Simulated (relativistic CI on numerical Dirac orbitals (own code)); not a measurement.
Line list: Electric-dipole lines, Rn17+

Method of calculation: Dirac-Coulomb-Breit CI, orbitals from a KLI potential per configuration, model QED, unscaled Slater integrals (own radial code, finite nucleus).

Configurations in the expansion (outside the closed core [Kr] 4d10): 4f¹⁴5s²5p⁶5d, 4f¹⁴5s²5p⁶5f, 4f¹⁴5s²5p⁵5d², 4f¹⁴5s²5p⁶6s, 4f¹⁴5s²5p⁶5g, 4f¹⁴5s5p⁶5d², 4f¹⁴5s²5p⁶6p, 4f¹⁴5s²5p⁵5d5f, 4f¹⁴5s²5p⁶6d, 4f¹⁴5s²5p⁵5d5g, 4f¹⁴5s5p⁶5d5f, 4f¹⁴5s²5p⁵5d6s, 4f¹⁴5s²5p⁶7s, 4f¹⁴5s²5p⁶6f, 4f¹⁴5s²5p⁶7p, 4f¹⁴5s²5p⁵5d6p, 4f¹⁴5s5p⁶5d5g, 4f¹³5s²5p⁶5d², 4f¹⁴5s²5p⁶7d, 4f¹⁴5s²5p⁶8s, 4f¹⁴5p⁶5d³, 4f¹⁴5p⁵5d⁴, 4f¹⁴5p⁶5d5f², 4f¹⁴5p⁶5f³, 4f¹⁴5p⁵5d²5f², 4f¹⁴5p⁶5f²6s, 4f¹⁴5p⁶5f²5g, 4f¹⁴5p⁶5f²6p. Double excitations out of closed p, d and f shells are left out; levels of such configurations are missing from the list, as are those of other unlisted configurations, and high levels can miss mixing partners. These lack a partner that the ground configuration has and come out too high: 4f¹⁴5s²5p⁵5d5f, 4f¹⁴5s²5p⁵5d5g, 4f¹⁴5s²5p⁵5d6s, 4f¹⁴5s²5p⁵5d6p, 4f¹³5s²5p⁶5d².

| λ vac (Å) | Lower | Upper | A (s⁻¹) | E lower (cm⁻¹) | E upper (cm⁻¹) |
| --- | --- | --- | --- | --- | --- |
| 55.973 | 4f¹⁴5s²5p⁶5d ²D5/2 [2] | 4f¹³5s²5p⁶5d² ²F°7/2 [296] | 7.46e+11 | 50936 | 1837526 |
| 92.865 | 4f¹⁴5s²5p⁶5d ²D3/2 [1] | 4f¹⁴5s²5p⁵5d² ²D°3/2 [47] | 1.48e+12 | 0 | 1076832 |
| 93.616 | 4f¹⁴5s²5p⁶6s ²S1/2 [9] | 4f¹⁴5s²5p⁵5d6s ²P°3/2 [228] | 8.22e+11 | 680120 | 1748311 |
| 94.459 | 4f¹⁴5s²5p⁶5d ²D5/2 [2] | 4f¹⁴5s²5p⁵5d² ²P°3/2 [51] | 1.14e+12 | 50936 | 1109593 |
| 94.718 | 4f¹⁴5s²5p⁶5d ²D5/2 [2] | 4f¹⁴5s²5p⁵5d² ²F°7/2 [50] | 1.27e+12 | 50936 | 1106705 |
| 95.120 | 4f¹⁴5s²5p⁶5d ²D5/2 [2] | 4f¹⁴5s²5p⁵5d² ²D°5/2 [49] | 1.44e+12 | 50936 | 1102244 |
| 95.763 | 4f¹⁴5s²5p⁶5d ²D3/2 [1] | 4f¹⁴5s²5p⁵5d² ²P°1/2 [43] | 9.36e+11 | 0 | 1044246 |
| 101.70 | 4f¹⁴5s²5p⁶5d ²D3/2 [1] | 4f¹⁴5s²5p⁵5d² ²F°5/2 [37] | 8.36e+11 | 0 | 983313 |
| 108.60 | 4f¹⁴5s²5p⁵5d² ⁴D°1/2 [3] | 4f¹⁴5s²5p⁵5d5f ⁴F3/2 [129] | 3.68e+11 | 626166 | 1546961 |
| 109.66 | 4f¹⁴5s²5p⁵5d² ⁴D°3/2 [4] | 4f¹⁴5s²5p⁵5d5f ⁴G5/2 [123] | 2.99e+11 | 627516 | 1539437 |
| 110.74 | 4f¹⁴5s²5p⁵5d² ⁴G°11/2 [14] | 4f¹⁴5s²5p⁵5d5f ²I13/2 [159] | 2.21e+11 | 696089 | 1599104 |
| 111.31 | 4f¹⁴5s²5p⁵5d² ⁴F°5/2 [5] | 4f¹⁴5s²5p⁵5d5f ⁴G5/2 [123] | 4.25e+11 | 641037 | 1539437 |
| 114.47 | 4f¹⁴5s²5p⁶5d ²D3/2 [1] | 4f¹⁴5s²5p⁶5f ²F°5/2 [35] | 5.27e+11 | 0 | 873592 |
| 114.91 | 4f¹⁴5s²5p⁵5d² ⁴G°7/2 [6] | 4f¹⁴5s²5p⁵5d5f ⁴H9/2 [113] | 5.33e+11 | 650171 | 1520451 |
| 115.34 | 4f¹⁴5s²5p⁵5d² ²G°9/2 [25] | 4f¹⁴5s²5p⁵5d5f ²H11/2 [173] | 6.77e+11 | 758857 | 1625826 |
| 115.47 | 4f¹⁴5s²5p⁵5d² ⁴F°5/2 [5] | 4f¹⁴5s²5p⁵5d5f ²G7/2 [103] | 2.25e+11 | 641037 | 1507073 |
| 115.95 | 4f¹⁴5s²5p⁵5d² ⁴G°9/2 [11] | 4f¹⁴5s²5p⁵5d5f ⁴H11/2 [127] | 5.05e+11 | 681969 | 1544416 |
| 115.96 | 4f¹⁴5s²5p⁵5d² ²H°9/2 [42] | 4f¹⁴5s²5p⁵5d5f ²H11/2 [323] | 5.55e+11 | 1018964 | 1881326 |
| 116.08 | 4f¹⁴5s²5p⁵5d² ²H°11/2 [21] | 4f¹⁴5s²5p⁵5d5f ²I13/2 [159] | 7.19e+11 | 737626 | 1599104 |
| 116.86 | 4f¹⁴5s²5p⁵5d² ²G°9/2 [46] | 4f¹⁴5s²5p⁵5d5f ²I11/2 [341] | 6.42e+11 | 1070113 | 1925834 |
| 117.01 | 4f¹⁴5s²5p⁵5d² ⁴G°11/2 [14] | 4f¹⁴5s²5p⁵5d5f ⁴H13/2 [131] | 5.64e+11 | 696089 | 1550703 |
| 117.16 | 4f¹⁴5s²5p⁵5d² ²F°7/2 [50] | 4f¹⁴5s²5p⁵5d5f ²G9/2 [350] | 1.13e+12 | 1106705 | 1960243 |
| 118.06 | 4f¹⁴5s²5p⁵5d² ²G°9/2 [20] | 4f¹⁴5s²5p⁵5d5f ⁴G11/2 [148] | 5.33e+11 | 729438 | 1576491 |
| 118.33 | 4f¹⁴5s²5p⁵5d² ⁴D°7/2 [44] | 4f¹⁴5s²5p⁵5d5f ⁴F9/2 [331] | 7.54e+11 | 1053207 | 1898290 |
| 122.05 | 4f¹⁴5s²5p⁶5d ²D5/2 [2] | 4f¹⁴5s²5p⁶5f ²F°7/2 [34] | 3.76e+11 | 50936 | 870304 |
| 124.30 | 4f¹⁴5s²5p⁶5f ²F°5/2 [35] | 4f¹⁴5s²5p⁵5d5f ²G7/2 [199] | 6.37e+11 | 873592 | 1678122 |
| 124.87 | 4f¹⁴5s²5p⁶5d ²D5/2 [2] | 4f¹⁴5s²5p⁵5d² ²D°5/2 [32] | 3.75e+11 | 50936 | 851747 |
| 125.06 | 4f¹⁴5s²5p⁶5f ²F°7/2 [34] | 4f¹⁴5s²5p⁵5d5f ²H9/2 [195] | 6.44e+11 | 870304 | 1669914 |
| 125.44 | 4f¹⁴5s²5p⁶5d ²D5/2 [2] | 4f¹⁴5s²5p⁵5d² ²P°3/2 [31] | 2.99e+11 | 50936 | 848128 |
| 128.97 | 4f¹⁴5s²5p⁶5d ²D3/2 [1] | 4f¹⁴5s²5p⁵5d² ²D°3/2 [27] | 2.41e+11 | 0 | 775377 |

Terms are leading LS components. Brackets give the number of a level in order of energy, since labels repeat. The list gives strong lines, with weight on those to low levels, without lines whose two gauges differ by over a factor of 2.5, among the lowest 400 of 3777 levels, so that lines to higher ones, which can be the strongest, are missing. Levels whose partners in the same complex of configurations lie outside the list can be far off, and so can their lines. Rates are taken at the computed energies, electric ones in the length gauge.

At this charge energies of transitions that change n are usually good to better than 1 %, and those within a shell (Δn = 0) to a few per cent.

LS names give the leading component of a level, which can be under half, so a name can repeat, a term be missing and a line seem to break the LS rules.

Run time: the run behind this took 8.7 s on one thread of Arm Neoverse V1. The host was shared, so the time is rough.
